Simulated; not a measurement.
```yaml
crystal:
  periodic: [false, false, false]
  atoms:
    - {symbol: C, position_ang: [0.052502, -0.146948, 2.216609]}
    - {symbol: C, position_ang: [0.190223, -0.318289, 3.391976]}
    - {symbol: C, position_ang: [-0.043717, -0.411428, -2.672726]}
    - {symbol: C, position_ang: [0.222273, 1.005481, -3.638707]}
    - {symbol: Cu, position_ang: [-0.238286, -0.396379, -0.941985]}
    - {symbol: N, position_ang: [-0.126318, -0.265671, 1.114185]}
    - {symbol: H, position_ang: [-0.231351, -1.193445, 4.005393]}
    - {symbol: H, position_ang: [-0.585661, 0.522585, 3.584187]}
    - {symbol: H, position_ang: [1.024922, 0.388155, 3.807855]}
    - {symbol: H, position_ang: [-0.531036, -1.137901, -3.548959]}
    - {symbol: H, position_ang: [0.357979, 1.784220, -2.880116]}
    - {symbol: H, position_ang: [0.242052, 0.696076, -4.667883]}
basis:
  gaussian: {orbitals: cc-pVDZ}
total_charge: -1
magnetization: {spin_polarized: false, initial_magnetization: 1}
hamiltonian: {xc: {name: CAM-B3LYP}}
scf: {omitted_lower_state_checks: [starts]}
```

```sh
$ dft run in.yaml --threads 4 --pin off --events-out ev --progress --plain --max-ram 4787MiB
```

Shortened log:

```
Functional definition: CAM-B3LYP
1389 factors; integrals over basis functions are off by at most 1.2e-3 eV
418 factors; integrals over basis functions are off by at most 3.0e-5 eV
mean field evaluation 1: about -50360.5634 eV, gradient 5.9e1 eV
mean field evaluation 2: about -50360.8588 eV, gradient 5.9e1 eV
mean field evaluation 4: about -50364.2866 eV, gradient 4.4e1 eV
mean field evaluation 8: about -50369.5407 eV, gradient 3.9e0 eV
mean field evaluation 16: about -50369.6188 eV, gradient 6.5e-2 eV
mean field evaluation 32: about -50369.6189 eV, gradient 1.1e-4 eV
mean field -50369.61893701 eV, -1851.0493541812 hartree, gradient 1.6e-5 eV, S^2 0.750000; 0 other end points of the search recorded, 0 dependent functions left out
reference -50369.61908710 eV, -1851.0493596968 hartree; 34, 33 occupied and 109, 110 virtual orbitals, 1389 factors
Total energy: -50369.61908710 eV, -1851.0493596968 hartree
Checks for a lower state left out: starts
```

Hardware: 4 threads of Arm Neoverse V1 on a shared host. Wall time 11 s, peak host memory 0.57 GiB.

The highest occupied level of an anion often lies above zero with these methods, and sets without diffuse functions describe the outer electron poorly.

With spin_polarized false and unpaired electrons the run is restricted open-shell.
